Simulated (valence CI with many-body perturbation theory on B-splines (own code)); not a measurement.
## Level structure of At XXXV

Computed by relativistic CI+MBPT: five valence electrons over a frozen Dirac-Fock core [Kr] 4d10, a basis of 7 s, 7 p, 7 d, 7 f, 4 g, 2 h functions for each j, with the one-electron correlation potential Σ1 (screened to all orders), the two-electron term Σ2, the three-electron term Σ3, Breit, model QED; selected single and double excitations, second order for the rest, scaled by the run's own slope (own B-spline code, finite nucleus).

The last digits are not significant, and no measured levels were compared; by estimate large intervals hold to a few tenths of a per cent, small ones and those within an open d or f shell to about a per cent. Core correlation moves these levels by up to 6700 cm⁻¹, and in measured spectra 5 to 20 % of such shifts remained as error; rates that hang on mixing are uncertain with them. Among the levels kept, up to 670 cm⁻¹ of a level comes from second order outside the variational space, and about a tenth of that is noise between levels of different J, which matters for small intervals. Only levels of the ground parity were solved; by the run's estimate the other parity begins above the list, which can be wrong where configurations are misplaced.

Levels 1 to 45 of 50, with energies above the lowest level, (4f5/2^5) J=5/2. "Leading %" is the weight of the configuration and term that name the level; weights of strongly mixed levels are sums over their largest components and can fall short. In the jj column 3d3/2^4 stands for four electrons in 3d with j = 3/2. Lifetimes count E1, E2, E3, M1 and M2 decay at the calculated energies, and are blank where another channel may lead or the interval is too uncertain; long ones can be off by a factor of two.

| No. | Configuration | Term | J | E (eV) | Leading % | Lifetime | g | Second component | Leading jj |
| --- | --- | --- | --- | --- | --- | --- | --- | --- | --- |
| 1 | 4f5 | 4G° | 5/2 | 0.000 | 36 |  | 0.603 | 35 % 4f5 6H° | 4f5/2^5 (82 %) |
| 2 | 4f5 | 6H° | 7/2 | 5.049 | 61 | 281 μs | 0.913 | 28 % 4f5 4G° | 4f5/2^4 4f7/2 (85 %) |
| 3 | 4f5 | 6H° | 5/2 | 6.535 | 28 | 285 μs | 0.966 | 21 % 4f5 6F° | 4f5/2^4 4f7/2 (75 %) |
| 4 | 4f5 | 6F° | 3/2 | 7.092 | 47 | 532 μs | 0.886 | 30 % 4f5 4F° | 4f5/2^4 4f7/2 (89 %) |
| 5 | 4f5 | 6F° | 1/2 | 7.911 | 62 | 40.6 ms | -0.343 | 27 % 4f5 4D° | 4f5/2^4 4f7/2 (75 %) |
| 6 | 4f5 | 6H° | 9/2 | 8.232 | 63 | 910 μs | 1.043 | 12 % 4f5 4G° | 4f5/2^4 4f7/2 (52 %) |
| 7 | 4f5 | 2L° | 15/2 | 9.845 | 22 |  | 1.019 | 21 % 4f5 4M° | 4f5/2^4 4f7/2 (92 %) |
| 8 | 4f5 | 6H° | 11/2 | 9.961 | 44 | 6.93 ms | 1.082 | 21 % 4f5 4I° | 4f5/2^4 4f7/2 (59 %) |
| 9 | 4f5 | 6F° | 7/2 | 10.244 | 44 | 547 μs | 1.219 | 20 % 4f5 4F° | 4f5/2^4 4f7/2 (50 %) |
| 10 | 4f5 | 4I° | 13/2 | 10.817 | 26 | 53.4 ms | 1.074 | 25 % 4f5 6H° | 4f5/2^4 4f7/2 (68 %) |
| 11 | 4f5 | 6F° | 9/2 | 12.457 | 36 | 1.66 ms | 1.231 | 16 % 4f5 4G° | 4f5/2^4 4f7/2 (54 %) |
| 12 | 4f5 | 6F° | 5/2 | 13.647 | 49 | 111 μs | 1.152 | 14 % 4f5 2F° | 4f5/2^3 4f7/2^2 (71 %) |
| 13 | 4f5 | 4G° | 11/2 | 14.385 | 25 | 803 μs | 1.199 | 22 % 4f5 6F° | 4f5/2^4 4f7/2 (46 %) |
| 14 | 4f5 | 4I° | 9/2 | 14.862 | 41 | 109 μs | 0.951 | 19 % 4f5 2H° | 4f5/2^3 4f7/2^2 (72 %) |
| 15 | 4f5 | 4M° | 15/2 | 14.952 | 32 | 322 μs | 1.090 | 32 % 4f5 6H° | 4f5/2^3 4f7/2^2 (85 %) |
| 16 | 4f5 | 4P° | 5/2 | 15.096 | 24 | 117 μs | 1.165 | 19 % 4f5 6P° | 4f5/2^3 4f7/2^2 (60 %) |
| 17 | 4f5 | 4F° | 3/2 | 15.215 | 57 | 121 μs | 0.685 | 31 % 4f5 6F° | 4f5/2^3 4f7/2^2 (85 %) |
| 18 | 4f5 | 4K° | 11/2 | 15.569 | 36 | 230 μs | 1.057 | 19 % 4f5 6F° | 4f5/2^3 4f7/2^2 (62 %) |
| 19 | 4f5 | 4L° | 13/2 | 15.577 | 40 | 302 μs | 1.024 | 38 % 4f5 6H° | 4f5/2^3 4f7/2^2 (63 %) |
| 20 | 4f5 | 2P° | 1/2 | 16.741 | 63 | 123 μs | 0.355 | 26 % 4f5 6F° | 4f5/2^3 4f7/2^2 (72 %) |
| 21 | 4f5 | 6P° | 3/2 | 16.999 | 41 | 660 μs | 1.832 | 34 % 4f5 4P° | 4f5/2^4 4f7/2 (49 %) |
| 22 | 4f5 | 4M° | 17/2 | 17.030 | 58 | 298 μs | 1.013 | 19 % 4f5 4L° | 4f5/2^3 4f7/2^2 (97 %) |
| 23 | 4f5 | 4G° | 7/2 | 17.122 | 30 | 168 μs | 1.000 | 27 % 4f5 4H° | 4f5/2^3 4f7/2^2 (73 %) |
| 24 | 4f5 | 2G° | 7/2 | 18.114 | 34 | 123 μs | 0.937 | 25 % 4f5 4G° | 4f5/2^3 4f7/2^2 (56 %) |
| 25 | 4f5 | 4G° | 9/2 | 18.967 | 36 | 412 μs | 1.031 | 34 % 4f5 4H° | 4f5/2^3 4f7/2^2 (89 %) |
| 26 | 4f5 | 4L° | 15/2 | 18.976 | 52 | 432 μs | 1.000 | 25 % 4f5 4K° | 4f5/2^3 4f7/2^2 (89 %) |
| 27 | 4f5 | 4I° | 9/2 | 19.027 | 29 | 171 μs | 1.034 | 24 % 4f5 6F° | 4f5/2^3 4f7/2^2 (42 %) |
| 28 | 4f5 | 4M° | 19/2 | 19.262 | 45 | 7.83 ms | 1.045 | 26 % 4f5 2N° | 4f5/2^3 4f7/2^2 (85 %) |
| 29 | 4f5 | 4H° | 11/2 | 19.669 | 28 | 425 μs | 1.086 | 21 % 4f5 4I° | 4f5/2^3 4f7/2^2 (74 %) |
| 30 | 4f5 | 2N° | 21/2 | 19.871 | 44 | 669 ms | 1.057 | 35 % 4f5 4M° | 4f5/2^3 4f7/2^2 (91 %) |
| 31 | 4f5 | 4G° | 5/2 | 20.087 | 29 | 126 μs | 0.914 | 20 % 4f5 2F° | 4f5/2^3 4f7/2^2 (46 %) |
| 32 | 4f5 | 4K° | 13/2 | 20.110 | 56 | 469 μs | 0.965 | 28 % 4f5 2K° | 4f5/2^3 4f7/2^2 (86 %) |
| 33 | 4f5 | 2M° | 17/2 | 20.252 | 43 | 29.3 ms | 1.010 | 28 % 4f5 2L° | 4f5/2^3 4f7/2^2 (93 %) |
| 34 | 4f5 | 4F° | 5/2 | 20.650 | 46 | 243 μs | 1.081 | 14 % 4f5 4D° | 4f5/2^3 4f7/2^2 (63 %) |
| 35 | 4f5 | 4I° | 13/2 | 20.732 | 34 | 303 μs | 1.076 | 24 % 4f5 2K° | 4f5/2^3 4f7/2^2 (88 %) |
| 36 | 4f5 | 4P° | 3/2 | 20.922 | 28 | 262 μs | 1.269 | 20 % 4f5 2D° | 4f5/2^3 4f7/2^2 (49 %) |
| 37 | 4f5 | 4D° | 7/2 | 20.946 | 34 | 258 μs | 1.399 | 30 % 4f5 6P° | 4f5/2^3 4f7/2^2 (66 %) |
| 38 | 4f5 | 4F° | 9/2 | 21.741 | 26 | 172 μs | 1.087 | 17 % 4f5 2G° | 4f5/2^3 4f7/2^2 (72 %) |
| 39 | 4f5 | 6H° | 15/2 | 21.757 | 29 | 136 μs | 1.102 | 26 % 4f5 2K° | 4f5/2^2 4f7/2^3 (47 %) |
| 40 | 4f5 | 2I° | 11/2 | 22.063 | 24 | 236 μs | 1.040 | 21 % 4f5 4K° | 4f5/2^3 4f7/2^2 (40 %) |
| 41 | 4f5 | 4G° | 5/2 | 22.451 | 33 | 108 μs | 1.135 | 30 % 4f5 6P° | 4f5/2^3 4f7/2^2 (73 %) |
| 42 | 4f5 | 4I° | 11/2 | 22.713 | 41 | 81.3 μs | 0.997 | 16 % 4f5 4K° | 4f5/2^2 4f7/2^3 (62 %) |
| 43 | 4f5 | 4G° | 7/2 | 22.898 | 45 | 119 μs | 1.022 | 16 % 4f5 4H° | 4f5/2^3 4f7/2^2 (66 %) |
| 44 | 4f5 | 6H° | 13/2 | 23.044 | 28 | 87.6 μs | 1.052 | 25 % 4f5 4L° | 4f5/2^2 4f7/2^3 (59 %) |
| 45 | 4f5 | 2P° | 3/2 | 23.471 | 23 | 272 μs | 1.363 | 21 % 4f5 6P° | 4f5/2^3 4f7/2^2 (83 %) |

Where two levels of one J and parity lie close, their mixing, g and order are uncertain.

The ionisation energy to 4f4 5I_4 of the next ion comes out as 1368.6 eV (NIST: 1380 ± 70 eV (theoretical)). All 50 levels together are meant to be complete up to 24.514 eV.

Run time: the calculation behind this needed 8.6 min (wall time) on one thread of Intel Xeon at 2.3 GHz. The host was shared with other jobs, which can slow a run.
